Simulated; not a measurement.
Reactions of `[CH3][Ga]([Cl])[I]`.

Gas-phase electronic energies from the program, PBE0-D4/def2-TZVP geometries. CCSD(T)/CBS is the MP2 limit (def2-TZVPP, def2-QZVPP) plus CCSD(T) − MP2 in def2-TZVPP, frozen cores. This one scheme is used for every species, atoms too. Open shells (•) are unrestricted, without spin–orbit coupling. Spin–orbit coupling would lower the free atoms: a little for C, Cl; clearly for Ga; strongly for I. def2 core potentials past Kr. Bonds to Ga, I, Te are less sure, by a few kJ/mol each and by 10 to 20 or more in all where they break to atoms, as the def2 sets lack core-valence functions. Scalar relativity is left out up to krypton. One conformer a species, not always the lowest.

Order these by ΔE at CCSD(T)/CBS, lowest first. (Estimate.)
A. `[CH3][Ga]([Cl])[I]` → `[CH3][Ga][Cl]`• + I•
B. `[CH3][Ga]([Cl])[I]` + `CC(F)(Cl)Cl` → `[CH3][Ga]([Cl])[Cl]` + `CC(F)(Cl)I`
C. `[CH3][Ga]([Cl])[I]` + H₂ → `[CH3][GaH][Cl]` + HI
D. `[CH3][Ga]([Cl])[I]` → C• + Cl• + Ga• + 3 H• + I•
E. `[CH3][Ga]([Cl])[I]` + `CCC` → `C[CH](C)[Ga]([CH3])[Cl]` + HI
F. `[CH3][Ga]([Cl])[I]` + `ClC[TeH]` → `[Cl][Ga]([Cl])[I]` + `CC[TeH]`
G. `[CH3][Ga]([Cl])[I]` + HCl → `[CH3][Ga]([Cl])[Cl]` + HI
H. `[CH3][Ga]([Cl])[I]` + `[NH2][Ga]([F])[O][SiH3]` → `[CH3][Ga]([F])[I]` + `[NH2][Ga]([Cl])[O][SiH3]`

F (-135.2 kJ/mol), H (-3.5 kJ/mol), B (+7.2 kJ/mol), G (+15.8 kJ/mol), C (+121.7 kJ/mol), E (+152.7 kJ/mol), A (+359.3 kJ/mol), D (+2220.1 kJ/mol).

Largest T1 diagnostic: 0.014, for `[CH3][Ga][Cl]`•.

Wall times of runs on species here (2 to 16 atoms): CCSD(T)/def2-QZVPP single point (3 runs), 0.15 to 2.6 s each on 2 threads; PBE0-D4/def2-TZVP vibrational analysis (17 runs), 0.15 s to 4.1 min each on 2 to 4 threads, plus one NVIDIA H100 GPU for 2 of the runs. They ran on various AMD EPYC, Arm Neoverse and Intel Xeon processors (where recorded). Some hosts and some GPUs were shared, so the times are rough. The program was a development build.
